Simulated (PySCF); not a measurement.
CLi₆, SMILES [Li][C]([Li])([Li])([Li])(->[Li])->[Li].

Geometry: B3LYP-D3(BJ)/def2-TZVP.

These are PySCF with PBE/def2-TZVPD values and carry that method's errors.

Symmetry labels are those of the subgroup D2h that the program uses (full group Oh).

Question: List the valence orbital energies around the gap with their symmetry. (Estimate from the structure and the level; the computed values follow.)

Answer: 
| orbital | symmetry | energy (eV) |
|---|---|---|
| HOMO−7 | B3u | -49.51 |
| HOMO−6 | Ag | -49.50 |
| HOMO−5 | Ag | -49.50 |
| HOMO−4 | Ag | -11.60 |
| HOMO−3 | B1u | -4.42 |
| HOMO−2 | B2u | -4.42 |
| HOMO−1 | B3u | -4.42 |
| HOMO | Ag | -2.82 |
| LUMO | B1u | -1.69 |
| LUMO+1 | B2u | -1.69 |
| LUMO+2 | B3u | -1.69 |
| LUMO+3 | B3g | -1.31 |
